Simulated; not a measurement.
`C=[C]([AlH2])SC` + `C=C=N` → `C=C=[N][AlH2]` + `C=CSC` at 298.15 K and 1 bar (ligand exchange at the Al–C bond).

Computed with an electronic-structure code on PBE0-D4/def2-TZVP structures; ΔE is electronic, products minus reactants. CCSD(T)/CBS adds triple-zeta CCSD(T) − MP2 to the extrapolated MP2 energy (def2 sets, frozen cores). This one scheme is used for every species. One conformer a species, not always the lowest.

```csv
species,CCSD(T)/CBS energy (Eh),H − E (kJ/mol),S (J/(mol·K))
`C=[C]([AlH2])SC`,-758.12003,244.6,370.5
`C=C=N`,-132.55079,127.2,249.7
`C=C=[N][AlH2]`,-375.19639,143.5,304.2
`C=CSC`,-515.51530,229.4,313.5
```

H − E and S are ideal-gas, rigid-rotor, harmonic terms from PBE0-D4/def2-TZVP, for one conformer and one mirror image of each species. 1 Eh = 2625.50 kJ/mol, R = 8.31446 J/(mol·K).

By hand: ΔE, ΔH, ΔS and ΔG.

ΔE = (-375.19639) + (-515.51530) − (-758.12003) − (-132.55079) = -0.04087 Eh = -107.3 kJ/mol. Δ(H − E) = 143.5 + 229.4 − 244.6 − 127.2 = 1.1, so ΔH = -106.2 kJ/mol. ΔS = 304.2 + 313.5 − 370.5 − 249.7 = -2.5 J/(mol·K). ΔG = -106.2 − 298.15 × (-2.5)/1000 = -105.5 kJ/mol.

By hand: the equilibrium constant, and the temperature at which ΔG would vanish if ΔH and ΔS stayed fixed.

log₁₀ K = −ΔG/(RT ln 10) = 18.5. ΔG = 0 at ΔH/ΔS = 42480 K, far beyond where these terms or the molecules hold.

The number of gas molecules stays the same, so ΔS is small and ΔH decides. A doubt of 5 kJ/mol in ΔE shifts log₁₀ K by 0.9 here. Other conformers and mirror images would add mixing entropy, several J/(mol·K) or more a flexible species. Modes under 60 cm⁻¹, often nearly free rotors, make the harmonic entropy too high. These are equilibria of isolated gas molecules and say nothing of rates. Largest T1 diagnostic: 0.015 (customary marks: 0.02 for closed shells, 0.045 for open ones).

Wall times of runs on species here (6 to 12 atoms): PBE0-D4/def2-TZVP relaxation (4 runs), 7.5 to 62 s each; PBE0-D4/def2-TZVP vibrational analysis (4 runs), 15 s to 3.4 min each. They ran on 2 to 4 threads of Arm Neoverse V1 or Arm Neoverse V2 (where recorded). Some hosts were shared, and the program was a development build.
